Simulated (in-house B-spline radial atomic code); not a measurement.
Successive ionisation energies of mendelevium; each step leads to the configuration of the next row (after the last: [Ar] 3d1). Dirac energy differences include first-order Breit, QED and recoil terms. NIST's values go from ground level to ground level; the uncertainty of those that are theory runs from under 0.1 % in few-electron ions to several per cent in heavy many-electron ones. Computed with a B-spline radial code for spherical atoms: Dirac-Hartree-Fock, average of the configuration, finite nuclei.

```
  ion  configuration  ionisation energy (eV)  tabulated value (eV)    tabulated kind  computed minus tabulated (eV)  highest orbital  largest mean radius (bohr)
Md74+       [Ar] 3d9                  9746.5                  9620  tabulated theory                            127            3d5/2                     0.13443
Md75+       [Ar] 3d8                  9943.0                  9810  tabulated theory                            133            3d5/2                     0.13387
Md76+       [Ar] 3d7                 10141.1                 10020  tabulated theory                            121            3d5/2                     0.13332
Md77+       [Ar] 3d6                 10340.8                 10220  tabulated theory                            121            3d5/2                     0.13276
Md78+       [Ar] 3d5                 10542.2                 10410  tabulated theory                            132            3d5/2                     0.13221
Md79+       [Ar] 3d4                       ?                     ?  tabulated theory                              ?                ?                           ?
Md80+       [Ar] 3d3                       ?                     ?  tabulated theory                              ?                ?                           ?
Md81+       [Ar] 3d2                 11156.0                 11350  tabulated theory                           -194            3d5/2                     0.13057
```

**Question.** Fill in the row of Md79+.

**Answer.** ionisation energy (eV): 10745.2; tabulated value (eV): 10930; computed minus tabulated (eV): -185; highest orbital: 3d5/2; largest mean radius (bohr): 0.13166.

**Question.** Fill in the row of Md80+.

**Answer.** ionisation energy (eV): 10949.8; tabulated value (eV): 11130; computed minus tabulated (eV): -180; highest orbital: 3d5/2; largest mean radius (bohr): 0.13112.

Where a p, d or f electron is removed, the computed value is a mean over both j, so it misses the tabulated one by a part of the spin-orbit splitting; averaging over terms and missing correlation add to the gap, relatively most at low charge.

Timing: 9 timed runs behind this needed 0.38 to 1 s of wall time each (median 0.61 s), on one thread (processor not recorded).
